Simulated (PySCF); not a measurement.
**SMILES C#CC#Cc1ncncn1, C7H3N3**

Molfile (atoms numbered from 1):
```
C7H3N3
     RDKit          3D

 13 13  0  0  0  0  0  0  0  0999 V2000
    4.4945   -1.2000    0.3867 C   0  0  0  0  0  0  0  0  0  0  0  0
    3.3339   -0.8891    0.2849 C   0  0  0  0  0  0  0  0  0  0  0  0
    2.0309   -0.5409    0.1719 C   0  0  0  0  0  0  0  0  0  0  0  0
    0.8637   -0.2299    0.0715 C   0  0  0  0  0  0  0  0  0  0  0  0
   -0.4938    0.1319   -0.0444 C   0  0  0  0  0  0  0  0  0  0  0  0
   -1.3713   -0.8234   -0.3682 N   0  0  0  0  0  0  0  0  0  0  0  0
   -2.6211   -0.4221   -0.4616 C   0  0  0  0  0  0  0  0  0  0  0  0
   -3.0521    0.8147   -0.2652 N   0  0  0  0  0  0  0  0  0  0  0  0
   -2.1036    1.6828    0.0521 C   0  0  0  0  0  0  0  0  0  0  0  0
   -0.8226    1.4087    0.1770 N   0  0  0  0  0  0  0  0  0  0  0  0
    5.5040   -1.4706    0.4753 H   0  0  0  0  0  0  0  0  0  0  0  0
   -3.3602   -1.1700   -0.7219 H   0  0  0  0  0  0  0  0  0  0  0  0
   -2.4068    2.7085    0.2242 H   0  0  0  0  0  0  0  0  0  0  0  0
  1  2  3  0
  2  3  1  0
  3  4  3  0
  4  5  1  0
  5  6  2  0
  6  7  1  0
  7  8  2  0
  8  9  1  0
  9 10  2  0
 10  5  1  0
  1 11  1  0
  7 12  1  0
  9 13  1  0
M  END
```

Computed, not measured: PySCF 2.14.0, quadratic response PBE0/def2-SVPD first hyperpolarisability, Taylor convention, gas phase. Geometry: GFN2-xTB.

Give the tensor of the second harmonic β(−2ω;ω,ω) at 1064 nm in the axes of these coordinates.

In au, Taylor convention; rows are the first index (the induced dipole):
|  | xx | yy | zz | xy | xz | yz |
| --- | --- | --- | --- | --- | --- | --- |
| x | +1326.8 | +66.8 | -40.2 | -372.3 | +124.6 | -29.7 |
| y | -371.4 | -1.2 | +11.4 | +70.5 | -29.7 | +4.1 |
| z | +124.3 | +3.8 | -11.6 | -29.8 | -36.5 | +10.5 |

Norm of βᵢ = ⅓ Σⱼ (βᵢⱼⱼ + βⱼᵢⱼ + βⱼⱼᵢ): 1410.6 au, hyper-Rayleigh value 604.2 au.

Time and hardware: the PySCF run behind this (13 atoms in its input) took 43 s (wall time) on one thread of Arm Neoverse V1, with a peak memory of 0.81 GiB. The host was shared with other jobs, which can slow a run.
